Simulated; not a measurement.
A nudged elastic band was laid between two geometries of CH6BSb (9 atoms, charge 0, multiplicity 1).

Level of theory: RKS PBE-D4/def2-SVP.

| Item | Value |
| --- | --- |
| movable images | 5 |
| climbing image | yes |
| spring | 5.0 eV/Å² |
| optimiser | quadratic models (default) |
| start path | through a guess of the saddle point |
| force threshold | 0.05 eV/Å |
| iteration limit | 60 |
| end points | relaxed |

First end point:

```xyz
9
Properties=species:S:1:pos:R:3
B -0.732 0.670 -1.578
Sb 0.753 1.005 0.025
C 0.641 -0.950 1.030
H -0.739 -0.387 -2.181
H -1.427 1.587 -1.970
H -0.312 1.858 1.087
H -0.399 -1.187 1.316
H 1.286 -0.928 1.928
H 1.018 -1.715 0.326
```

Last end point:

```xyz
9
Properties=species:S:1:pos:R:3
B -0.734 0.671 -1.578
Sb 0.759 0.998 0.020
C 0.640 -0.952 1.032
H -1.414 1.598 -1.975
H -0.762 -0.389 -2.174
H -0.299 1.862 1.080
H -0.403 -1.190 1.308
H 1.276 -0.925 1.935
H 1.026 -1.719 0.334
```

(1) Which bonds break or form, and what moves?

(2) What energy profile does the band end with?

(3) What is the geometry of the highest image?

(4) What are the harmonic wavenumbers there?

Results:

(1) No bond is made or broken. The dihedral H5–B1–Sb2–C3 goes from 146 to -43°. The two ends are copies of one structure, up to a mirror image or an exchange of like atoms.

(2) The run converged. The highest image is number 3 of 0 to 6, 0.232 eV above the ends, which have the same energy within 2 meV. A vibrational analysis at the climbing image gives one clearly imaginary mode, 231i cm⁻¹: a first-order saddle point.

```tsv
image	path coordinate (Å)	energy (eV)	dihedral H5–B1–Sb2–C3 (°)
0	0.00	0.000	146
1	0.80	0.044	167
2	1.59	0.157	-163
3	2.39	0.232	-129
4	3.15	0.175	-97
5	3.91	0.065	-69
6	4.68	0.000	-43
```

(3) 
```xyz
9
Properties=species:S:1:pos:R:3
B -0.704 0.681 -1.497
Sb 0.829 1.159 0.119
C 0.672 -0.911 0.915
H -1.747 0.137 -1.189
H -0.491 0.921 -2.671
H -0.459 1.711 1.157
H -0.382 -1.239 0.961
H 1.119 -0.917 1.927
H 1.252 -1.589 0.260
```

(4) 231i, 119, 153, 455, 472, 482, 534, 645, 752, 795, 861, 1102, 1154, 1386, 1387, 1830, 2506, 2619, 2994, 3108, 3122 cm⁻¹.

The run took 110 s on 1 thread of Arm Neoverse V1, with other jobs on the host, peak memory 0.12 GiB.
